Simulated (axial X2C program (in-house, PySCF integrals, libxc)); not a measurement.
Spin–orbit effects down a group: homonuclear dimers, CCSD

All values come from calculations with an in-house relativistic program for diatomic molecules, spin-free (one-electron X2C) or two-component (2c: spin–orbit coupling with atomic mean-field Coulomb and Gaunt terms, which also bring small scalar terms), in Dyall basis sets with cores contracted in-house; open shells are unrestricted.

Basis sets: At dyall-cv3z, Br dyall-cv3z, I dyall-cv3z. Frozen shells (counts by l): Br₂ Br 3s2p1d, 14 electrons correlated; I₂ I 4s3p2d, 14 electrons correlated; At₂ At 5s4p2d1f, 34 electrons correlated. Coupled cluster in natural virtuals with an MP2 remainder. Where the outer core of a metal is frozen, bonds come out longer and ionisation energies lower. Frozen cores can differ along the series, which adds to the trend.

| molecule | spin-free state | Re (Å) | ωe (cm⁻¹) | De (eV) | 2c state | Re 2c (Å) | ωe 2c (cm⁻¹) | De 2c (eV) |
| --- | --- | --- | --- | --- | --- | --- | --- | --- |
| Br₂ | M_S = 0, Λ = 0 | 2.295 | 326.8 | 1.88 | Ω = 0 | 2.298 | 324.1 | 1.60 |
| I₂ | M_S = 0, Λ = 0 | 2.684 | 220.3 | 1.71 | Ω = 0 | 2.699 | 211.7 | 1.19 |
| At₂ | M_S = 0, Λ = 0 | 2.843 | 161.5 | 1.83 | Ω = 0 | 2.976 | 121.5 | 0.70 |

(1) Work out the shifts from the spin-free to the two-component result.

Each entry is the lowest single determinant of a limited PBE0 search at one distance. De goes to single-determinant-based atoms at the same level (for ions the charge split of lowest energy) and is withheld (n/a) where an atom does not fit its ground term or J level. Main or longest-lived isotopes.

## Answers

(1) 

```
molecule  2c state  ΔRe (Å)  Δωe (cm⁻¹)  ΔDe (eV)
     Br₂     Ω = 0    0.003        -2.7     -0.28
      I₂     Ω = 0    0.015        -8.6     -0.52
     At₂     Ω = 0    0.133       -40.0     -1.13
```

Shifts of one unit in the last digit are rounding.

Time and hardware: 6 timed runs behind this (inputs of 2 atoms) took 32 s to 6.7 min of wall time each (median 40 s), on 1 to 2 threads of AMD EPYC 9R45 (Zen 5) or Arm Neoverse V1 (where recorded). Some hosts were shared with other jobs.
